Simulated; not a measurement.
Q: All-electron atom: Po LIV in [Ar] 3d10 4s2 4p1 (the NIST ground configuration). All-electron calculation, non-relativistic Kohn-Sham, PBE, spin-polarised, spherical densities, point nucleus; open shells are filled with parallel spins first (spin-orbit coupling, left out, can overturn this in heavy ions); relativity is left out, which matters for an element this heavy. Program: a radial shooting solver on a logarithmic mesh with Libxc functionals. Some entries of the table are withheld. Estimate them.

orbital  occ.  eigenvalue (Ry)  r(max) (bohr)
1s up       1        -6321.987        0.01196
1s down     1        -6321.899        0.01196
2s up       1        -1247.496        0.06480
2s down     1        -1247.451        0.06480
2p up       3        -1211.133        0.05021
2p down     3        -1211.057        0.05021
3s up       1        -450.4256         0.1744
3s down     1        -450.3286         0.1744
3p up       3        -433.6505         0.1636
3p down     3        -433.5452         0.1636
3d up       5        -403.0668         0.1277
3d down     5        -402.9766         0.1277
4s up       1        -227.5449         0.3566
4s down     1        -227.0297         0.3564
4p up       1              (1)         0.3506
4p down     0              (2)         0.3504

A: 
(1) 4p up eigenvalue (Ry): -220.0664
(2) 4p down eigenvalue (Ry): -219.5580

Run time: the calculation behind this took 0.12 s of wall time on one thread (processor not recorded).
